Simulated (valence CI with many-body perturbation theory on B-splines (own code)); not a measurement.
## Mt⁶⁸⁺: E2, M1 decay

Calculated by valence CI with perturbative core correlation (CI+MBPT): five valence electrons over a frozen Dirac-Fock core [Kr], radial functions for each j: 7 s, 7 p, 8 d, 6 f, 4 g, 1 h, with the one-electron correlation potential Σ1 (screened to all orders), the two-electron term Σ2, the three-electron term Σ3, Breit, model QED; selected single and double excitations, second order for the rest (own B-spline code, finite nucleus).

No measured spectrum was set against this ion. As an estimate, large intervals hold to a few tenths of a per cent, small ones and those within an open d or f shell to about a per cent. The list stops below the first excitations out of the core. Only levels of the ground parity were solved; by the run's estimate the other parity begins above the list, which can be wrong where configurations are misplaced.

Lines 1 to 14 of 14 in falling wavelength, among levels below 1963800 cm⁻¹, chosen from the decays that carry over 1 % of a level's rate. Wavelengths and rates use the calculated energies. Electric multipoles are in the length gauge, E1 and E2 with the static RPA response of the core. S is in atomic units (e²a₀⁴ for E2 and M2, e²a₀⁶ for E3), for M1 in squared Bohr magnetons. Weak lines are less certain than strong ones. Lines between different terms over intervals too small for the method are left out, as are lines whose strength nearly cancels. The highest levels of a list are the least certain.

Levels are named by their leading jj configuration (3d3/2^4 stands for four electrons in 3d with j = 3/2), which in mixed levels can hold well under half, so a name can repeat and another be missing. Letters in brackets count levels of one name in rising energy.

```tsv
λ vac (Å)	Upper	Lower	Type	A (s⁻¹)	S (a.u.)
8939	(4d3/2^3 4d5/2^2) J=11/2	(4d3/2^3 4d5/2^2) J=7/2 [a]	E2	1.24e-07	7.58e-05
2456	(4d3/2^3 4d5/2^2) J=9/2	(4d3/2^3 4d5/2^2) J=7/2 [a]	M1	4.96e+02	2.72e+00
1233	(4d3/2^3 4d5/2^2) J=1/2	(4d3/2^3 4d5/2^2) J=3/2 [a]	M1	7.88e+03	1.09e+00
814.7	(4d3/2^3 4d5/2^2) J=5/2 [b]	(4d3/2^3 4d5/2^2) J=5/2 [a]	M1	9.08e+03	1.09e+00
97.13	(4d3/2^3 4d5/2^2) J=5/2 [a]	(4d3/2^4 4d5/2) J=5/2	M1	3.04e+07	6.21e+00
91.82	(4d3/2^3 4d5/2^2) J=7/2 [a]	(4d3/2^4 4d5/2) J=5/2	M1	1.30e+07	2.99e+00
90.90	(4d3/2^3 4d5/2^2) J=3/2 [a]	(4d3/2^4 4d5/2) J=5/2	M1	2.61e+07	2.90e+00
88.51	(4d3/2^3 4d5/2^2) J=9/2	(4d3/2^4 4d5/2) J=5/2	E2	2.63e+04	1.27e-03
86.79	(4d3/2^3 4d5/2^2) J=5/2 [b]	(4d3/2^4 4d5/2) J=5/2	M1	2.29e+05	3.33e-02
86.79	(4d3/2^3 4d5/2^2) J=5/2 [b]	(4d3/2^4 4d5/2) J=5/2	E2	9.24e+04	2.44e-03
85.28	(4d3/2^3 4d5/2^2) J=7/2 [b]	(4d3/2^4 4d5/2) J=5/2	M1	5.18e+05	9.52e-02
84.66	(4d3/2^3 4d5/2^2) J=1/2	(4d3/2^4 4d5/2) J=5/2	E2	7.79e+04	6.05e-04
78.16	(4d3/2^3 4d5/2^2) J=3/2 [b]	(4d3/2^4 4d5/2) J=5/2	M1	1.29e+06	9.10e-02
78.16	(4d3/2^3 4d5/2^2) J=3/2 [b]	(4d3/2^4 4d5/2) J=5/2	E2	5.24e+04	5.46e-04
```

The calculation behind this took 3.1 min (wall time) on one thread of Intel Xeon Platinum 8259CL (Skylake/Cascade Lake). The host was shared, so the time is rough.
